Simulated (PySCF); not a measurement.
Isomers of C7H7N, one GFN2-xTB conformer each. Single-point energies are computed at PBE0/pcSseg-1 (PySCF, gas phase, no added dispersion term), electronic only.

Question: Rank them by PBE0/pcSseg-1 energy, lowest first (kJ/mol).
A. `[CH2:1]=[CH:2][c:3]1[cH:4][cH:5][cH:6][cH:7][n:8]1` with C1–C2–C3–C4 180° (2-vinylpyridine)
B. `N#C[C@@]12C=CC[C@@H]1C2`
C. `[CH2:1]=[N:2][c:3]1[cH:4][cH:5][cH:6][cH:7][cH:8]1` with C1–N2–C3–C4 48°
D. `[H]/[N:1]=[CH:2]/[CH:3]=[C:4]1[CH:5]=[CH:6][CH:7]=[CH:8]1` with N1–C2–C3–C4 180°
E. `N#C[C@@]12CC=C[C@@H]1C2`
F. `CC#Cn1cccc1`
G. `C#CCC#C/C=N\C`
H. `[C@]12(C#N)[C@H]3[C@H]([C@H]3C1)C2`
I. `N#C[C@@H]1[C@H]2C[C@@H]3[C@H]2[C@H]13`
J. `N#C[C@@]12[C@H]3C[C@@H]1[C@@H]2C3`

Answer: A (0.0), C (11.1), E (98.9), B (100.1), D (124.7), F (162.4), J (205.3), H (212.6), I (222.4), G (394.9).

As drawn, the lowest has an aromatic ring and a C=C bond outside aromatic rings, which the highest lacks; the highest has a C≡C bond and a C=N bond, which the lowest lacks. Neighbours about 10 kJ/mol apart or less (N#C[C@@]12CC=C[C@@H]1C2 and N#C[C@@]12C=CC[C@@H]1C2; N#C[C@@]12[C@H]3C[C@@H]1[C@@H]2C3 and N#C[C@]12C[C@@H]3[C@H](C1)[C@@H]32; N#C[C@]12C[C@@H]3[C@H](C1)[C@@H]32 and N#C[C@@H]1[C@H]2C[C@@H]3[C@H]2[C@H]13) can change places with a better method, another conformer or zero-point energy. GFN2-xTB itself gives, in the same order: 0.0, 0.2, 78.8, 80.5, 142.2, 44.8, 138.0, 150.8, 156.9, 307.5. Both levels put the same isomer lowest; measured from each level's own lowest isomer, the values differ by up to 117.6 kJ/mol (CC#Cn1cccc1: 44.8 against 162.4).

Q: Which frontier levels, dipoles and rotational constants go with these structures?

A: 
```tsv
SMILES	HOMO (eV, PBE0/pcSseg-1)	LUMO (eV)	dipole (D)	A, B, C (MHz)
C=Cc1ccccn1	-6.86	-1.32	1.82	5380, 1656, 1266
C=Nc1ccccc1	-6.60	-1.11	1.47	5287, 1636, 1277
N#C[C@@]12CC=C[C@@H]1C2	-7.39	-0.22	4.27	4470, 1776, 1522
N#C[C@@]12C=CC[C@@H]1C2	-7.37	-0.26	4.60	4497, 1752, 1509
[H]/N=C/C=C1C=CC=C1	-6.58	-2.60	1.56	7348, 1159, 1001
CC#Cn1cccc1	-6.39	0.21	1.66	8813, 1057, 949.7
N#C[C@@]12[C@H]3C[C@@H]1[C@@H]2C3	-7.60	0.37	4.55	4543, 1787, 1684
N#C[C@]12C[C@@H]3[C@H](C1)[C@@H]32	-7.89	0.42	4.34	4891, 1826, 1669
N#C[C@@H]1[C@H]2C[C@@H]3[C@H]2[C@H]13	-7.89	0.86	4.33	5854, 1683, 1564
C#CCC#C/C=N\C	-7.36	-1.11	2.37	7622, 766.5, 702.7
```

Q: As an exercise, what shares would exp(−E/RT) give at 500 K from these electronic energies alone (no entropy, no degeneracies)?

A: RT = 4.157 kJ/mol: C=Cc1ccccn1 93.6 %, C=Nc1ccccc1 6.4 %, N#C[C@@]12CC=C[C@@H]1C2 under 0.1 %, N#C[C@@]12C=CC[C@@H]1C2 under 0.1 %, [H]/N=C/C=C1C=CC=C1 under 0.1 %, CC#Cn1cccc1 under 0.1 %, N#C[C@@]12[C@H]3C[C@@H]1[C@@H]2C3 under 0.1 %, N#C[C@]12C[C@@H]3[C@H](C1)[C@@H]32 under 0.1 %, N#C[C@@H]1[C@H]2C[C@@H]3[C@H]2[C@H]13 under 0.1 %, C#CCC#C/C=N\C under 0.1 %.

Time and hardware: 9 timed runs behind this (PBE0/pcSseg-1 NMR shielding; inputs of 15 atoms) needed 22 to 41 s of wall time each (median 24 s), on one thread of various Arm Neoverse and Intel Xeon processors (where recorded). Some hosts were shared, so the times are rough.
